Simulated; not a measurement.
Removal energies from the nobelium ion No6+, [Rn] 5f10, by Delta-SCF beside the eigenvalue of the level emptied. Calculated with a radial shooting solver on a logarithmic mesh with Libxc functionals: scalar-relativistic Kohn-Sham, PBEsol, spin-polarised, spherical densities, finite nucleus; Fermi nuclear charge, rms radius of each element as measured or else 0.836 A^(1/3) + 0.57 fm. Open shells are filled with parallel spins first.

\begin{tabular}{lrrr}
removed from & final configuration & Delta-SCF (eV) & -eigenvalue (eV) \\ \hline
5f & [Rn] 5f9 & 100.86 & 90.786 \\
6p & [Hg] 5f10 6p5 & 108.71 & 101.28 \\
6s & [Xe] 4f14 5d10 5f10 6s1 6p6 & 153.63 & 145.06 \\
5d & [Xe] 4f14 5d9 5f10 6s2 6p6 & 247.35 & 236.04 \\
\end{tabular}

Run times: 5 timed runs behind this took 0.46 to 0.49 s of wall time each (median 0.48 s), on one thread (processor not recorded).
